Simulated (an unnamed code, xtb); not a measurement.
One start, two levels: C3H10Ge, drawn as C[CH2][GeH2][CH3].

```xyz
14

Ge    -1.0351    -0.1053     0.5908
C      0.0861     1.2570    -0.2392
C      0.7689     0.7053    -1.4821
C      0.0677    -1.5845     1.2054
H     -1.7761     0.5147     1.8023
H     -2.0706    -0.6235    -0.4394
H     -0.5489     2.1243    -0.5173
H      0.8518     1.5908     0.4922
H      0.0096     0.3617    -2.2164
H      1.3851     1.5006    -1.9516
H      1.4308    -0.1443    -1.2119
H     -0.5703    -2.3298     1.7229
H      0.8372    -1.2037     1.9078
H      0.5637    -2.0632     0.3364
```
Charge 0, spin multiplicity 1.

With GFN2-xTB (xtb 6.7.1) the first stationary point (minimum) lies 12.55 kJ/mol below the start; the intended bonds are there; point group C1.

**Question.** What does PBE0/def2-TZVP, restricted (unnamed code) give from the same start?

**Answer.** The same connectivity: the first stationary point (minimum) lies 7.21 kJ/mol below the start; the intended bonds are there; point group C1.
Bonds (Å): Ge1–C2 1.964, Ge1–C4 1.957, Ge1–H5 1.544, Ge1–H6 1.546, C2–C3 1.523, C2–H7 1.094, C2–H8 1.094, C3–H9 1.093, C3–H10 1.094, C3–H11 1.093, C4–H12 1.091, C4–H13 1.091, C4–H14 1.091; angles (°): C2–Ge1–C4 111.3, C2–Ge1–H5 109.7, C2–Ge1–H6 109.2, C4–Ge1–H5 109.4, C4–Ge1–H6 109.3, H5–Ge1–H6 108.0, Ge1–C2–C3 113.7, Ge1–C2–H7 107.6, Ge1–C2–H8 107.7, C3–C2–H7 110.6, C3–C2–H8 110.7, H7–C2–H8 106.4, C2–C3–H9 111.5, C2–C3–H10 111.5 (the first ones only). PBE0: Another start of this set ends 39.23 kJ/mol lower at this level ([CH3][GeH]([CH3])[CH3]; C3v). Bonds are judged by distance (1.2 times the sum of covalent radii, 1.32 for bridging hydrogen, 1.5 where pieces are held stiffly; atoms across a flat four-ring of two O, N, S or halogen bridges, and doubly bridged s-block atoms, are not joined).
